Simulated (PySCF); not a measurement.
Does the structure fit the spectrum?

A compound C$_{8}$H$_{9}$NSi gives the data below (simulated from a calculation) and was assigned the structure `C#CC(=C)C(=C)[SiH2]CC#N`.

$^{13}$C{$^{1}$H} NMR (computed): δ 167.1 (C), 155.5 (CH), 139.6 (CH), 136.2 (CH), 128.4 (CH), 85.5 (C), 72.8 (CH), 0.8 (CH2).

$^{1}$H NMR (300 MHz, computed): δ 9.01 (d, 1H), 7.88 (m, 1H), 7.72 (m, 1H), 7.37 (m, 1H), 4.91 (t, 2H), 2.43 (m, 2H), 1.28 (t, 1H).

- PBE0/pcSseg-1 with gauge-including orbitals
- GFN2-xTB geometry
- code: PySCF
- averaged over atoms made equivalent by symmetry, fast rotation or ring inversion, relativity neglected, a single conformation, isolated molecule

Shifts are taken against calculated references (same method and geometry level): $^{1}$H (σ = 31.72 ppm), $^{13}$C (σ = 186.93 ppm) vs TMS.

**Question.** Compare with the shifts computed for the proposed structure, pairing carbons in order of shift.

**Answer.** Atom-mapped SMILES (the numbers label the heavy atoms): `[CH:1]#[C:2][C:3](=[CH2:4])[C:5](=[CH2:6])[SiH2:7][CH2:8][C:9]#[N:10]`. Hydrogens are named by the atom that carries them.

| atom | computed for proposal | given list | difference |
| --- | --- | --- | --- |
| C5 | 146.2 | 167.1 | -20.9 |
| C6 | 141.2 | 155.5 | -14.3 |
| C3 | 138.8 | 139.6 | -0.8 |
| C4 | 134.4 | 136.2 | -1.8 |
| C9 | 121.2 | 128.4 | -7.2 |
| C1 | 90.9 | 85.5 | +5.4 |
| C2 | 85.0 | 72.8 | +12.2 |
| C8 | -4.4 | 0.8 | -5.2 |

The rms difference is 10.6 ppm and the largest -20.9 ppm at C5 (fully substituted alkene carbon). The carbon types in order of shift don't match either: C, CH2, C, CH2, C, CH, C, CH2 for the proposal against C, CH, CH, CH, CH, C, CH, CH2 in the data. The proposal doesn't fit.

**Question.** Which isomer fits?

**Answer.** SMILES C(C#C)[SiH2]C1=CC=CC=N1.

- Carbon types of the structure: 2 × C, 5 × CH, 1 × CH2, leaving 2 H on heteroatoms.
- δC 155.5: aromatic CH next to a ring nitrogen; the adjacent pyridine-type nitrogen withdraws density from it.
- δC 139.6, 136.2, 128.4: aromatic CH; the aromatic region.
- δC 85.5: alkyne carbon; sp carbons lie upfield of alkene carbons because the cylindrical π system leaves one tensor component strongly shielded.
- δH 9.01: hydrogen on an aromatic CH next to a ring nitrogen; ring current plus the neighbouring ring nitrogen.

Other isomers checked: C=C(C#CC)/C=C/[SiH2]C#N (rms 10.8 ppm).

This is the structure that produced the data.

Shifts are as computed. Against solution values, carbons near 30 ppm lie about +3 ppm off and those near 130 ppm about +5 ppm. Of 1309 compounds with measured shifts, 239 miss one by over three times the rms of a fit or turn the order of signals round; such compounds aren't used in these exercises. Multiplicities follow the n + 1 count of equivalent neighbours, as no J values were calculated; m marks all less simple cases, F and P coupling included.

Timing: 3 timed runs behind this (PBE0/pcSseg-1 NMR shielding; inputs of 19 atoms) took 81 s to 1.7 min of wall time each, on one thread of Arm Neoverse N1. The hosts were shared with other jobs.
